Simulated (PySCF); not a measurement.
Sb(Me)(TeH)2 (CH5SbTe2), SMILES [Sb]([CH3])([TeH])[TeH].

Geometry: B3LYP-D3(BJ)/def2-SVP. The structure was generated by enumeration; whether it is a known compound was not checked. The def2 effective core potentials stand for the cores of Sb, Te; spin–orbit coupling is left out.

These are PBE/def2-TZVP (PySCF) values and carry that method's errors.

The total energy comes out as -817.41022 hartree, the point group is Cs and the highest occupied level comes out as -5.19 eV. The lowest empty level is -2.59 eV and the orbital gap is 2.61 eV. The dipole moment is 1.38 D. The quadrupole, principal values (traceless, Buckingham form, about the centre of nuclear charge) is -5.88, -1.14, 7.01 D·Å, the mean static polarisability is 148.7 bohr³ (22.03 Å³) and the polarisability, principal values is 114.5, 131.3, 200.3 bohr³.
